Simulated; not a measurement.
`C#C[SiH2][GeH3]` → `C#[C][GeH3]` + `[SiH2]` at 400 K and 1 bar (silylene formation by 1,1-elimination).

Computed with an electronic-structure code on PBE0-D4/def2-TZVP structures; ΔE is electronic, products minus reactants. CCSD(T)/CBS adds triple-zeta CCSD(T) − MP2 to the extrapolated MP2 energy (def2 sets, frozen cores). This one scheme is used for every species. For Ge outer-core shells are correlated without core-valence functions, which leaves a few kJ/mol of doubt a bond. Scalar relativity is left out up to krypton.

```tsv
species	CCSD(T)/CBS energy (Eh)	H − E (kJ/mol)	S (J/(mol·K))
`C#C[SiH2][GeH3]`	-2444.83967	190.0	389.7
`C#[C][GeH3]`	-2154.54588	133.6	305.1
`[SiH2]`	-290.19011	44.2	218.1
```

H − E and S are ideal-gas, rigid-rotor, harmonic terms from PBE0-D4/def2-TZVP. 1 Eh = 2625.50 kJ/mol, R = 8.31446 J/(mol·K).

**Question.** By hand: ΔE, ΔH, ΔS and ΔG.

**Answer.** ΔE = (-2154.54588) + (-290.19011) − (-2444.83967) = 0.10368 Eh = 272.2 kJ/mol. Δ(H − E) = 133.6 + 44.2 − 190.0 = -12.2, so ΔH = 260.0 kJ/mol. ΔS = 305.1 + 218.1 − 389.7 = 133.5 J/(mol·K). ΔG = 260.0 − 400 × (133.5)/1000 = 206.6 kJ/mol.

**Question.** By hand: the equilibrium constant, and the temperature at which ΔG would vanish if ΔH and ΔS stayed fixed.

**Answer.** log₁₀ K = −ΔG/(RT ln 10) = -27.0. ΔG = 0 at ΔH/ΔS = 1948 K.

The number of gas molecules changes by +1, which sets the sign of ΔS. A doubt of 5 kJ/mol in ΔE shifts log₁₀ K by 0.7 here. These are equilibria of isolated gas molecules and say nothing of rates. Largest T1 diagnostic: 0.014 (customary marks: 0.02 for closed shells, 0.045 for open ones).

Wall times of runs on species here (3 to 10 atoms): PBE0-D4/def2-TZVP relaxation (3 runs), 1.3 to 28 s each; PBE0-D4/def2-TZVP vibrational analysis (3 runs), 0.9 s to 2 min each. They ran on 2 to 4 threads of Arm Neoverse N1 (where recorded). Some hosts were shared with other jobs. The program was a development build.
